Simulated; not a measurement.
# Reading a saddle point

A first-order saddle point of SiNH$_{8}$OF, closed shell, PBE0-D4/def2-TZVP, with one imaginary mode of 748i cm⁻¹:

Si1  (-0.474, -0.630, 0.278)
H2  (0.794, 0.271, 1.044)
H3  (-1.455, -1.338, -0.631)
H4  (-0.128, -1.704, 1.243)
N5  (-1.435, 0.739, 0.583)
H6  (1.476, 0.069, -1.017)
O7  (0.738, -0.674, -1.100)
H8  (1.507, 0.731, 0.460)
F9  (2.195, 1.027, -0.375)
H10  (-1.155, 1.502, 1.175)
H11  (-2.404, 0.766, 0.310)
H12  (0.341, -0.757, -1.971)
(Å)

Program: an electronic-structure code. Basis: def2-TZVPP and def2-QZVPP. Cores are frozen in the correlated methods. Extrapolation: Hartree–Fock as exp(−7.88 √X), correlation as X^−2.97.

(1) Which contacts change along the imaginary mode, and what lies on either side? (A judgement: the text doesn't fix the answer.)

(2) Which side is lower, and how far does the saddle lie above each? (An estimate is asked for; the value comes from the calculation.)

The T1 diagnostic stays at or below 0.012.

## Answers

(1) Computed: The step is SiNH₅ ([NH2][SiH3]) + H₂O + HF → SiNH₅O ([NH2][SiH2][OH]) + HF + H₂, with the molecules in contact on both sides. Shortening one way: Si1–O7, H2–H8, H6–F9; lengthening the same way: Si1–H2, H6–O7, H8–F9.
```json
{"pair": "Si1–O7", "one side (Å)": "2.97", "saddle (Å)": "1.84", "other side (Å)": "1.68"}
{"pair": "H2–H8", "one side (Å)": "1.55", "saddle (Å)": "1.03", "other side (Å)": "0.75"}
{"pair": "H6–F9", "one side (Å)": "2.04", "saddle (Å)": "1.36", "other side (Å)": "0.95"}
{"pair": "Si1–H2", "one side (Å)": "1.51", "saddle (Å)": "1.73", "other side (Å)": "4.09"}
{"pair": "H6–O7", "one side (Å)": "0.96", "saddle (Å)": "1.05", "other side (Å)": "1.65"}
{"pair": "H8–F9", "one side (Å)": "0.94", "saddle (Å)": "1.12", "other side (Å)": "2.48"}
```

(2) Computed: The side with Si1–O7, H2–H8, H6–F9 short is lower by 98.6 kJ/mol; the saddle lies 194.7 kJ/mol above it and 96.0 kJ/mol above the other (CCSD(T) at an estimated basis limit (MP2 extrapolated from triple and quadruple zeta, plus CCSD(T) − MP2 in triple zeta); electronic energies).

Labels in which every atom is bracketed show which atoms are joined, not bond orders.

For scale, one of the runs: CCSD(T)/def2-TZVPP, 247 basis functions, launched by `dft run in.yaml --threads 4 --pin off --events-out ev --progress --plain --max-ram 9574MiB`. Hardware: 4 CPU threads of an Arm Neoverse V1, shared host. Wall time 2.2 min; peak host memory 5.3 GiB.
